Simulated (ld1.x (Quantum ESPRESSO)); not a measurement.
**zinc: TM pseudisation with PBE, scalar-relativistic reference atom.**

* Element: Zn (Z = 30)
* Generator: ld1.x (Quantum ESPRESSO) 7.5
* Type: norm-conserving Troullier–Martins (Kleinman–Bylander form)
* Functional: PBE
* Relativity: scalar-relativistic
* Frozen core: [Ne]
* Valence charge: 20
* Reference configuration: 3s2 3p6 3d10 4s1 4p1
* Partial waves: 3s (bound): rc 1.00 bohr; 3p (bound): rc 1.15 bohr; 3d (bound): rc 0.90 bohr
* Local potential: all-electron potential smoothed inside 0.90 bohr (lloc = -2)
* Core correction: none

Occupied shells without a wave of their own: 4p, 4s. They enter only through the test configuration that unscreens the potential.

All-electron outer shells of the reference configuration (PBE, scalar-relativistic, ld1.x):

```
shell  level (eV)  outermost node (bohr)  outermost maximum (bohr)
   2s    -1160.46                   0.07                      0.19
   2p    -1006.17                      –                      0.15
   3s     -131.48                   0.28                      0.59
   3p      -85.65                   0.25                      0.59
   3d      -12.34                      –                      0.57
   4s       -7.40                   0.85                      2.04
   4p       -2.10                   0.92                      2.89
```

Problem. Estimate the cutoffs (Ry, on a coarse ladder) from which the occupation-weighted sum of valence levels, in a spherical-Bessel basis at the reference potential, stays within 10 and 1 mRy of its value at 400 Ry.

Solution. 260 Ry and over 300 Ry.

Problem. What does a ghost test show?

Solution. No extra level below or beside the all-electron valence levels (s, p, d, f tested).

Problem. Which valence shell sets the plane-wave cutoff?

Solution. 3d: its level needs 260 Ry to come within 1 mRy, against 180 Ry for 3s.

Problem. Tests: 3s2 3p6 3d10 4s2 4p0; 3s2 3p6 3d10 4s1 4p0; 3s2 3p6 3d10 4s0 4p0; 3s2 3p6 3d10 4s0 4p2; 3s2 3p6 3d10 4s1.5 4p0; 3s2 3p5 3d10 4s2 4p0; 3s2 3p6 3d9 4s2 4p1. Which has the largest error in its energy relative to the reference configuration, and how large is it?

Solution. 3s2 3p5 3d10 4s2 4p0, with -585 meV (all-electron minus pseudo) on +86.95 eV.

Time and hardware: the run behind this needed 1.7 s (wall time) on one thread (processor not recorded).
